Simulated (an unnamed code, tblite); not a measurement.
Diphenyliodonium salts: gap (eV) at several levels, gas phase, relaxed structures; the unnamed code, xTB through tblite. Core potentials for I in the def2 sets, no spin–orbit coupling. The structures are stationary points that may keep the symmetry of their start. Remarks come from the PBE and PBE0 runs and from stability tests at other levels; not every state was tested.

```csv
species,state,geometry,GFN2-xTB,PBE-D4/def2-SVP,r2SCAN-D4/def2-TZVP,PBE0-D4/def2-SVP,PBE0-D4/def2-TZVP,remarks
diphenyliodonium bromide (C12H10BrI),singlet,PBE-D4/def2-SVP,1.35,1.27,1.59,2.88,2.94,–
diphenyliodonium chloride (C12H10ClI),singlet,r2SCAN-D4/def2-SVP,1.93,1.61,1.91,3.23,3.30,–
diphenyliodonium iodide (C12H10I2),singlet,PBE-D4/def2-SVP,1.12,0.83,1.10,2.35,2.45,restricted SCF unstable in HF
diphenyliodonium hydroxide (C12H11IO),singlet,PBE-D4/def2-SVP,2.77,2.41,2.62,4.19,4.14,–
diphenyliodonium dicyanamide (C14H10IN3),singlet,PBE-D4/def2-SVP,0.64,0.95,1.46,2.79,3.03,restricted SCF unstable in HF
diphenyliodonium cyclic bis(sulfonyl)imide (C15H10F6INO4S2),singlet,PBE-D4/def2-SVP,2.52,2.20,2.99,4.64,4.83,–
```

(1) Estimate the column for PBE-D4/def2-TZVP.

(1) diphenyliodonium bromide (C12H10BrI) 1.39; diphenyliodonium chloride (C12H10ClI) 1.72; diphenyliodonium iodide (C12H10I2) 0.93; diphenyliodonium hydroxide (C12H11IO) 2.38; diphenyliodonium dicyanamide (C14H10IN3) 1.16; diphenyliodonium cyclic bis(sulfonyl)imide (C15H10F6INO4S2) 2.49.

Over the 6 species that have every level, the mean is 1.72 at GFN2-xTB, 1.55 at PBE-D4/def2-SVP, 1.68 at PBE-D4/def2-TZVP, 1.95 at r2SCAN-D4/def2-TZVP, 3.35 at PBE0-D4/def2-SVP, 3.45 at PBE0-D4/def2-TZVP. Orbital gaps grow with the share of exact exchange and aren't one observable across functionals.

Time and hardware: 91 timed runs behind this (inputs of 24 to 39 atoms), on 1 to 4 threads of various AMD EPYC and Arm Neoverse processors, plus one NVIDIA H100 GPU for 20 of the runs. Of these: r2SCAN-D4/def2-SVP relaxation in the unnamed code (24 atoms), 88 s on 4 threads. Time covers all that its run computed. The hosts and some GPUs were shared, and the unnamed code was a development build.
